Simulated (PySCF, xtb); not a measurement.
Ga(H)3(SH2) (GaH5S), SMILES S.[GaH3] (of its parts, which are bonded in the computed structure), neutral, multiplicity 1.

xtb 6.7.1 with GFN2-xTB at its own geometry gives an orbital gap of 4.47 eV and a dipole moment of 3.74 D.

Coordinates come from a B3LYP-D3(BJ)/def2-TZVP optimisation.

### Question
What does PBE/def2-TZVPD run with PySCF give? (An estimate is asked for; the answer gives what the named calculation found.)

### Answer
gap 5.19 eV (levels -6.68 and -1.49 eV), dipole 3.10 D.
